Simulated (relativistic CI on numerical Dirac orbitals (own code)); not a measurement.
Method of calculation: Dirac-Coulomb-Breit CI, orbitals from a KLI potential per configuration, a model potential for QED, unscaled Slater integrals (own radial code, finite nucleus).

The strongest absorption lines from the ground level of an ion, among the configurations computed and to levels below about 1880 eV (vacuum wavelength in nm, gf): 1.3075 (0.18), 2.0899 (1.8), 2.2389 (3.1), 4.7202 (3.3), 6.7557 (0.076).

Problem. Which ion is it?
A. Ts⁵¹⁺
B. Nh⁴⁵⁺
C. Ts⁴⁷⁺
D. Ts⁴⁹⁺

Solution. D. Ts⁴⁹⁺ has 68 electrons and the ground level 5s2.5p6 1S_0; the strongest line goes to 5s2.5p5.5d 1P°_1. The pattern of lines fixes the number of electrons, and along that sequence the line energies rise steadily with the charge (about as its square where n changes within one kind of shell, about linearly where n is kept but much faster in heavy ions where fine structure, which grows about as Z⁴, sets the gap, and irregularly where shells cross), which fixes Z. Configurations outside the model, such as inner-shell arrays, can give stronger lines. At this charge energies of transitions that change n are usually good to better than 1 %, and those within a shell (Δn = 0) to a few per cent.

LS names give the leading component of a level, which can be under half, so a name can repeat, a term be missing and a line seem to break the LS rules.

Timing: the run behind this needed 2.1 s (wall time) on one thread of Arm Neoverse N1. The host was shared, so the time is rough.
